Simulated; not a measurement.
```yaml
crystal:
  periodic: [false, false, false]
  atoms:
    - {symbol: Ag, position_ang: [-1.915693, -0.411279, 1.145721]}
    - {symbol: Ag, position_ang: [0.074888, 1.131556, 1.953911]}
    - {symbol: Ag, position_ang: [0.319767, -0.213438, -0.688852]}
    - {symbol: Ag, position_ang: [3.365820, 1.639955, -0.391815]}
    - {symbol: O, position_ang: [-2.239676, -1.683967, -0.815793]}
    - {symbol: O, position_ang: [-1.165700, -1.519619, -1.577219]}
    - {symbol: O, position_ang: [1.560604, 1.056782, 0.374048]}
basis:
  gaussian: {orbitals: def2-TZVPD, initial_orbitals: start.molden}
total_charge: -1
magnetization: {spin_polarized: true, initial_magnetization: 1}
hamiltonian: {xc: {name: wB97M-V}}
scf: {omitted_lower_state_checks: [starts]}
output: {orbitals: {seedname: orbitals}}
```

The file start.molden holds the orbitals of an earlier run on this structure, at another level or in another basis.

```sh
$ dft run in.yaml --threads 4 --pin off --events-out ev --progress --plain --max-ram 4787MiB
```

Q: Does this run fit into the memory that it is given?

A: No. It has 280 basis functions, and the program plans for 6 GiB where 5 GiB are given.

The wB97M-V/def2-TZVPD single point behind this (7 atoms in its input) lasted 3.5 s of wall time on 4 threads of Arm Neoverse V1. The host was shared, so the time is rough. The program was a development build.
